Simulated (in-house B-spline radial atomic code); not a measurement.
S8+: [He] 2s2 2p4

Method: Dirac-Kohn-Sham LC-wPBE, spherical fractional occupations, Fermi nucleus of rms radius 3.2611 fm. Calculated with a B-spline radial code for spherical atoms.

Screening seen three ways: the hydrogenic charge with the same mean radius, Z_r = [3n² - l(l+1)]/(2<r>), the one with the same energy, Z_e = n√(-2ε), and Slater's rules. Values are occupation-weighted means over j.

```tsv
shell	electrons	ε (eV)	<r> (bohr)	Z_r	Z_e	Slater
1s	2	-2652	0.09669	15.51	13.96	15.70
2s	2	-415.44	0.4514	13.29	11.05	12.55
2p	4	-361.63	0.405	12.34	10.31	12.55
```

The least bound orbital is 2p3/2 at -361.1 eV, while the most diffuse is 2s1/2 (<r> = 0.4514 bohr against 0.4057 bohr): energy order and size order differ.

Spin-orbit splittings of the orbital energies (j = l + 1/2 above j = l - 1/2 when positive): 2p 1.5 eV.

For the 1s electron the small component carries 0.324 % of the norm, the zero-frequency Breit interaction raises the level by 1.68 eV, self-energy by 0.7692 eV, and vacuum polarisation lowers it by 0.05086 eV.

Caution: exact exchange at fractional occupations of open shells leaves self-interaction of up to several eV.

The calculation behind this took 0.47 s of wall time on one thread (processor not recorded).
